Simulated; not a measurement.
# A basis-limit estimate, worked out

An elementary step of CH$_{5}$BO$_{2}$, singlet (CH₅BO₂ ([CH3][O][BH][OH]) → CH₄O ([CH3][OH]) + BHO ([BH][O]) (still joined by a long B–O bond); bonds formed: O2–H5; bonds broken: O4–H5; bonds weakened to dative contacts: B1–O2). “Start” is the structure reached by relaxing down from the saddle towards the reactants; PBE0-D4/def2-TZVP structures. The saddle:

```xyz
9
angstrom
B -1.3200 0.2071 0.5065
O 0.2217 0.3178 0.5096
C 1.0395 -0.4490 -0.3746
O -1.6449 1.4026 0.1780
H -0.2313 1.2986 0.1708
H -1.8158 -0.8412 0.7760
H 2.0651 -0.0936 -0.2883
H 0.6958 -0.3480 -1.4070
H 0.9897 -1.4943 -0.0712
```

Computed with an electronic-structure code (basis: def2-TZVPP and def2-QZVPP); correlated methods freeze the cores.

Energies in eV:

| quantity | saddle | start |
| --- | --- | --- |
| Hartree–Fock, triple zeta (X = 3) | -5857.86730 | -5860.72575 |
| Hartree–Fock, quadruple zeta (X = 4) | -5858.15012 | -5861.01640 |
| MP2 correlation, X = 3 | -21.10146 | -20.43999 |
| MP2 correlation, X = 4 | -22.64174 | -21.97970 |
| CCSD(T) correlation, X = 3 | -22.46925 | -21.88351 |

(1) Work out the barrier at the basis limit: extrapolate Hartree–Fock as E(X) = E∞ + A exp(−7.88 √X) and the MP2 correlation as E(X) = E∞ + B X^−2.97 (the exponents that Neese and Valeev fitted for def2-TZVPP and QZVPP), then add CCSD(T) − MP2 in triple zeta.

The T1 diagnostic stays at or below 0.017.

Answers

(1) Each step is linear, so take the differences first (saddle − start): Hartree–Fock 2.85845 (X = 3) and 2.86628 (X = 4); MP2 correlation -0.66147 and -0.66204; CCSD(T) correlation -0.58574.
Two points give E∞ = E(4) + w [E(4) − E(3)], with w = 1/(exp(7.88 (2 − √3)) − 1) = 0.1377 for Hartree–Fock and w = 1/((4/3)^2.97 − 1) = 0.7407 for the correlation.
Hartree–Fock: 2.86628 + 0.1377 × 0.00783 = 2.8674 eV.
MP2 correlation: -0.66204 + 0.7407 × (-0.00057) = -0.6625 eV.
CCSD(T) − MP2: -0.58574 − (-0.66147) = 0.0757 eV.
Sum: 2.8674 + (-0.6625) + 0.0757 = 2.2806 eV, or 52.59 kcal/mol. Plain CCSD(T) in triple zeta gives 2.2727 eV, so the larger basis shifts the result by 0.0079 eV.

Labels in which every atom is bracketed show which atoms are joined, not bond orders.

For scale, one of the runs: CCSD(T)/def2-TZVPP, 194 basis functions, launched by `dft run in.yaml --threads 2 --pin off --events-out ev --progress --plain --max-ram 4352MiB`. The run took 48 s on 2 CPU threads of an Intel Xeon Platinum 8175M (shared host), with 2.4 GiB of host memory at its peak.
